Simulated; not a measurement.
Reactions of FH3O2SeSi (`O[Si](O)(F)[SeH]`).

Calculated with an electronic-structure code (gas phase, PBE0-D4/def2-TZVP geometries, no zero-point term in ΔE). CCSD(T)/CBS is the MP2 limit (def2-TZVPP, def2-QZVPP) plus CCSD(T) − MP2 in def2-TZVPP, frozen cores. This one scheme is used for every species. DFT in def2-TZVPP. def2 core potentials past Kr. For Hf, In, Se outer-core shells are correlated without core-valence functions, which leaves a few kJ/mol of doubt a bond. Scalar relativity is left out up to krypton. Each species was taken in one conformer, which may not be the lowest.

```
                                                                                reaction  PBE0-D4 (kcal/mol)  CCSD/CBS(def2) (kcal/mol)  ωB97M-V (kcal/mol)
          `O[Si](O)(F)[SeH]` + `[OH][InH][OH]` → `O[SiH](F)[SeH]` + `[OH][In]([OH])[OH]`                23.8                       22.9                24.5
`O[Si](O)(F)[SeH]` + `[OH][Hf]([F])([F])[F]` → `O[Si](O)(O)F` + `[F][Hf]([F])([F])[SeH]`                -4.0                       -4.9                -4.1
           `O[Si](O)(F)[SeH]` + `B[SiH2]C[SiH3]` → `B[Si](O)(O)F` + `[SiH3]C[SiH2][SeH]`                -0.5                       -1.1                -0.7
                          `O[Si](O)(F)[SeH]` + `C1=NCC1` → `[SeH]C1CC=N1` + `O[SiH](O)F`                23.9                       22.9                23.4
                       `O[Si](O)(F)[SeH]` + `B[SiH2]F` → `O[Si](O)(F)[SiH2]F` + `B[SeH]`               -10.6                       -8.9                -8.7
                 `O[Si](O)(F)[SeH]` + `OC=C(Cl)Cl` → `O/C=C(/Cl)[SeH]` + `O[Si](O)(F)Cl`               -11.2                      -13.4               -12.7
              `O[Si](O)(F)[SeH]` + `C=[CH][AlH][F]` → `C=C[Si](O)(O)F` + `[F][AlH][SeH]`               -14.8                      -15.4               -14.6
                                `O[Si](O)(F)[SeH]` + `BOCO` → `OCOB[SeH]` + `O[SiH](O)F`                -1.2                       -1.2                -0.5
         `O[Si](O)(F)[SeH]` + `[AlH2][NH][SiH3]` → `[SiH3][NH][AlH][SeH]` + `O[SiH](O)F`               -15.7                      -17.0               -15.5
               `O[Si](O)(F)[SeH]` + `C=C[SiH2]C=N` → `C=C[SiH2][Si](O)(O)F` + `N=C[SeH]`                16.8                       21.2                20.5
```

(1) Give the CCSD(T)/CBS values in the same order. (Best estimate.)

Largest T1 diagnostic: 0.017, for `[OH][In]([OH])[OH]`.

## Answers

(1) The calculation gave: 22.1, -4.8, -1.1, 22.4, -9.7, -12.9, -15.2, -1.5, -16.8, 20.4 kcal/mol.

Wall-clock times of runs on species here (5 to 14 atoms): PBE0-D4/def2-TZVPP single point (29 runs), 1.1 to 6 s each on 2 to 4 threads, plus one NVIDIA H100 GPU for one of the runs; wB97M-V/def2-TZVPP single point (29 runs), 3.9 to 18 s each on 2 to 4 threads, plus one NVIDIA H100 GPU for one of the runs; PBE0-D4/def2-TZVP relaxation (29 runs), 6.5 s to 2.7 min each on 2 to 4 threads, plus one NVIDIA H100 GPU for 2 of the runs; PBE0-D4/def2-TZVP vibrational analysis (23 runs), 31 s to 4.6 min each on 2 to 4 threads. They ran on various AMD EPYC, Arm Neoverse and Intel Xeon processors (where recorded). Some hosts and some GPUs were shared with other jobs. The program was a development build.
